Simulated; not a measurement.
Cost and result for the atomization energy of C$_{6}$H$_{15}$NSi (`C=CN([SiH3])C(C)(C)C`) (23 atoms, 22 bonds).

```xyz
23

C     0.3947   -0.4871    2.8679
C    -0.2288   -0.3198    1.7018
N     0.2956    0.2205    0.5337
Si    1.5016    1.4726    0.6131
C    -0.3487   -0.1981   -0.7349
C    -1.7026    0.4920   -0.8887
C    -0.5176   -1.7164   -0.7545
C     0.5481    0.1810   -1.9087
H    -0.1557   -0.8641    3.7190
H     1.4409   -0.2477    3.0150
H    -1.2730   -0.6162    1.6323
H     1.5560    1.9512    2.0123
H     2.8585    1.0129    0.2074
H     1.1409    2.6128   -0.2726
H    -1.5772    1.5770   -0.9128
H    -2.1923    0.1815   -1.8151
H    -2.3714    0.2466   -0.0610
H     0.4461   -2.2083   -0.6067
H    -0.9239   -2.0313   -1.7183
H    -1.1975   -2.0672    0.0229
H     0.0973   -0.1689   -2.8392
H     1.5324   -0.2843   -1.8161
H     0.6765    1.2615   -1.9968
```

Total charge 0; spin multiplicity 1. The geometry is a stationary point of PBE0-D4/def2-TZVP. It is one conformer, not always the lowest. Program: an electronic-structure code. All runs use 4 threads of an AMD EPYC 7R13 on a shared host and a share of an NVIDIA H100 80 GB. Times are those of one run each, without the atoms' runs, and a repeat can differ threefold. Electronic energies, without spin–orbit coupling; frozen cores. CCSD(T)/CBS adds CCSD(T) − MP2 in def2-TZVPP to the MP2 limit, and its time is that of the two runs behind it. T1 = 0.011.

CCSD(T)/CBS is a level of theory with its own doubt, some kJ/mol a heavy atom from the limit and from the frozen cores, so smaller differences don't rank the functionals.

```
                          level  functions  wall time
               CCSD(T)/def2-SVP        191      3.9 s
             PBE0-D4/def2-TZVPP        469      6.5 s
PBE-D4/def2-TZVPP (with forces)        469      7.5 s
         LDA (SPW92)/def2-TZVPP        469      7.5 s
              B97M-V/def2-TZVPP        469      7.5 s
             ωB97X-V/def2-TZVPP        469      8.5 s
              B2PLYP/def2-TZVPP        469      8.5 s
                 MP2/def2-QZVPP        919      8.5 s
        CAM-B3LYP-D4/def2-TZVPP        469        9 s
             BLYP-D4/def2-TZVPP        469      9.5 s
            PBE-QIDH/def2-TZVPP        469      9.5 s
             CCSD(T)/def2-TZVPP        469       42 s
              CCSD(T)/CBS(def2)          –       50 s
```

What atomization energy does each give, and how far from CCSD(T)/CBS? (Estimate.)

The program gave:
```csv
level,atomization (kcal/mol),difference from CCSD(T)/CBS,per bond
CCSD(T)/def2-SVP,2039.4,-91.2,-4.1
PBE0-D4/def2-TZVPP,2141.9,11.3,0.5
PBE-D4/def2-TZVPP (with forces),2168.1,37.5,1.7
LDA (SPW92)/def2-TZVPP,2419.8,289.2,13.1
B97M-V/def2-TZVPP,2134.6,4.0,0.2
ωB97X-V/def2-TZVPP,2136.7,6.1,0.3
B2PLYP/def2-TZVPP,2108.5,-22.1,-1.0
MP2/def2-QZVPP,2131.0,0.4,0.0
CAM-B3LYP-D4/def2-TZVPP,2143.4,12.8,0.6
BLYP-D4/def2-TZVPP,2125.7,-4.9,-0.2
PBE-QIDH/def2-TZVPP,2124.0,-6.6,-0.3
CCSD(T)/def2-TZVPP,2082.1,-48.5,-2.2
CCSD(T)/CBS(def2),2130.6,0.0,0.0
```

In def2-TZVPP, CCSD(T) changes the Hartree–Fock value by +500.3 kcal/mol (the triples alone add +28.2 kcal/mol) and MP2 changes it by +520.5 kcal/mol; breaking electron pairs costs correlation energy, which Hartree–Fock lacks. From PBE to PBE0 (25 % exact exchange), in def2-TZVPP and without D4, the atomization energy moves by −24.0 kcal/mol: exact exchange takes away binding that semilocal exchange gives to molecules. At CCSD(T), def2-SVP lies −91.2 kcal/mol from the extrapolated value and def2-TZVPP −48.5 kcal/mol: correlation converges slowly with the basis, and small sets miss more of it in the bonded molecule than in its fragments.
